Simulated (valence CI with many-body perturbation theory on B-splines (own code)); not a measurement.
**Ra⁵⁷⁺: calculated level list**

Level of theory: relativistic CI+MBPT: three valence electrons over a frozen Dirac-Fock core [Ar] 3d10, a basis of 11 s, 11 p, 10 d, 8 f, 5 g, 2 h functions for each j, with the one-electron correlation potential Σ1 (screened to all orders), the two-electron term Σ2, the three-electron term Σ3, Breit, model QED; selected single and double excitations, second order for the rest, scaled by the run's own slope (own B-spline code, finite nucleus).

The last digits are not significant, and no measured levels were compared; by estimate large intervals hold to a few tenths of a per cent, small ones and those within an open d or f shell to about a per cent.

Levels 46 to 90 of 171, with energies above the lowest level, (4s^2 4p1/2) J=1/2. "Leading %" is the weight of the configuration and term that name the level; weights of strongly mixed levels are sums over their largest components and can fall short, so below about 35 % the name and the second component can differ from the true leading terms, or belong to a minority configuration. In the jj column 3d3/2^4 stands for four electrons in 3d with j = 3/2. Lifetimes count E1, E2, E3, M1 and M2 decay at the calculated energies, and are blank where another channel may lead or the interval is too uncertain; long ones can be off by a factor of two.

```
No.  Configuration  Term     J  E (× 10³ cm⁻¹)  Leading %   Second component  Lifetime                Leading jj
 46       4s.4p.4d   2F°   7/2          7153.1         63  28 % 4s.4p.4d 4D°    888 fs     4s 4p3/2 4d5/2 (95 %)
 47       4s.4p.4d   2D°   3/2          7159.3         42  41 % 4s.4p.4d 2P°    881 fs     4s 4p3/2 4d5/2 (91 %)
 48       4s.4p.4d   2F°   7/2          7237.6         65  27 % 4s.4p.4d 4D°    327 fs     4s 4p3/2 4d5/2 (98 %)
 49       4s.4p.4d   2P°   1/2          7279.4         85   7 % 4s.4p.4d 4D°    890 fs     4s 4p3/2 4d5/2 (96 %)
 50       4s.4p.4d   2P°   3/2          7319.5         75   9 % 4s.4p.4d 4P°    307 fs     4s 4p3/2 4d5/2 (99 %)
 51       4s.4p.4d   2D°   5/2          7353.6         61  24 % 4s.4p.4d 2F°    270 fs     4s 4p3/2 4d5/2 (96 %)
 52         4p2.4d    2F   5/2          7742.3         51     39 % 4p2.4d 4F    644 fs  4p1/2 4p3/2 4d3/2 (96 %)
 53         4p2.4d    4F   3/2          7765.2         41     25 % 4p2.4d 4D    463 fs  4p1/2 4p3/2 4d3/2 (99 %)
 54         4p2.4d    4D   1/2          7768.7         81     15 % 4p2.4d 2P    473 fs  4p1/2 4p3/2 4d3/2 (99 %)
 55         4p2.4d    2G   7/2          7817.6         50     26 % 4p2.4d 2F    474 fs  4p1/2 4p3/2 4d3/2 (94 %)
 56         4p2.4d    2D   3/2          7938.3         41     27 % 4p2.4d 2P    177 fs  4p1/2 4p3/2 4d3/2 (96 %)
 57         4p2.4d    2D   5/2          7955.2         35     18 % 4p2.4d 4F    184 fs  4p1/2 4p3/2 4d3/2 (91 %)
 58         4p2.4d    2P   1/2          7958.4         36     35 % 4p2.4d 4P    196 fs  4p1/2 4p3/2 4d3/2 (95 %)
 59         4p2.4f   2F°   5/2          8084.1         40    30 % 4p2.4f 4G°   1.35 ps      4p1/2^2 4f5/2 (99 %)
 60         4p2.4d    4D   7/2          8175.5         48     34 % 4p2.4d 4F    500 fs  4p1/2 4p3/2 4d5/2 (99 %)
 61         4p2.4d    2G   9/2          8209.9         62     34 % 4p2.4d 4F    785 fs  4p1/2 4p3/2 4d5/2 (95 %)
 62         4p2.4f   2F°   7/2          8225.7         36    17 % 4p2.4f 4F°   2.11 ps      4p1/2^2 4f7/2 (99 %)
 63         4p2.4d    2P   3/2          8240.5         49     24 % 4p2.4d 4P    461 fs  4p1/2 4p3/2 4d5/2 (97 %)
 64         4p2.4d    2D   5/2          8254.0         39     32 % 4p2.4d 2F    507 fs  4p1/2 4p3/2 4d5/2 (94 %)
 65            4p3   2P°   3/2          8317.0         50       28 % 4p3 2D°    161 fs            4p3/2^3 (97 %)
 66         4p2.4d    2F   7/2          8354.0         59     17 % 4p2.4d 4F    439 fs  4p1/2 4p3/2 4d5/2 (91 %)
 67         4p2.4d    4P   5/2          8357.7         38     31 % 4p2.4d 2D    332 fs  4p1/2 4p3/2 4d5/2 (94 %)
 68         4s.4d2    4F   3/2          8371.2         69     17 % 4s.4d2 2D    175 fs         4s 4d3/2^2 (84 %)
 69         4p2.4d    2D   3/2          8393.1         56     14 % 4p2.4d 2P    326 fs  4p1/2 4p3/2 4d5/2 (83 %)
 70         4p2.4d    2P   1/2          8394.7         55     36 % 4p2.4d 2S    491 fs  4p1/2 4p3/2 4d5/2 (95 %)
 71         4s.4d2    4F   5/2          8436.7         47     23 % 4s.4d2 2D    140 fs         4s 4d3/2^2 (90 %)
 72         4s.4d2    4P   1/2          8503.3         58     28 % 4s.4d2 2S    148 fs         4s 4d3/2^2 (93 %)
 73         4s.4d2    4F   7/2          8741.2         59     10 % 4s.4d2 2G    377 fs     4s 4d3/2 4d5/2 (70 %)
 74         4s.4d2    4F   5/2          8765.5         34     21 % 4s.4d2 4P    339 fs     4s 4d3/2 4d5/2 (74 %)
 75         4s.4d2    2G   9/2          8777.7         42   22 % 4s.4p.4f 4G    417 fs     4s 4d3/2 4d5/2 (56 %)
 76         4s.4d2    4P   3/2          8800.9         72     12 % 4s.4d2 2D    287 fs     4s 4d3/2 4d5/2 (90 %)
 77         4s.4d2    2G   7/2          8835.4         42     16 % 4s.4d2 4F    310 fs     4s 4d3/2 4d5/2 (70 %)
 78       4s.4p.4f    4D   3/2          8860.7         29     20 % 4s.4d2 4P    463 fs     4s 4p3/2 4f5/2 (55 %)
 79         4s.4d2    4P   5/2          8865.6         29   20 % 4s.4p.4f 4F    360 fs     4s 4d3/2 4d5/2 (52 %)
 80       4s.4p.4f    4F   7/2          8878.9         34   18 % 4s.4p.4f 2F    518 fs     4s 4p3/2 4f5/2 (69 %)
 81       4s.4p.4f    4D   1/2          8895.2         98                      1.46 ps     4s 4p3/2 4f5/2 (98 %)
 82         4s.4d2    2F   5/2          8898.4         39   16 % 4s.4p.4f 4F    313 fs     4s 4d3/2 4d5/2 (56 %)
 83       4s.4p.4f    4D   3/2          8920.1         40     21 % 4s.4d2 2P    365 fs     4s 4d3/2 4d5/2 (49 %)
 84       4s.4p.4f    4F   9/2          8927.0         54   27 % 4s.4p.4f 4G    753 fs     4s 4p3/2 4f7/2 (63 %)
 85         4s.4d2    2P   1/2          8946.8         64     25 % 4s.4d2 4P    216 fs     4s 4d3/2 4d5/2 (88 %)
 86       4s.4p.4f    4G  11/2          8960.9        100                      2.29 ps    4s 4p3/2 4f7/2 (100 %)
 87       4s.4p.4f    2F   7/2          8977.9         41   24 % 4s.4p.4f 4D   1.88 ps     4s 4p3/2 4f7/2 (87 %)
 88       4s.4p.4f    2F   5/2          8997.8         53   30 % 4s.4p.4f 4D    513 fs     4s 4p3/2 4f7/2 (54 %)
 89       4s.4p.4f    2G   9/2          9007.9         44     40 % 4s.4d2 4F    708 fs     4s 4p3/2 4f5/2 (34 %)
 90       4s.4p.4f    2F   5/2          9058.2         48   32 % 4s.4p.4f 2D    508 fs     4s 4p3/2 4f5/2 (48 %)
```

Cost: the calculation behind this needed 86 s (wall time) on one thread of Arm Neoverse V2. The host was shared with other jobs, which can slow a run.
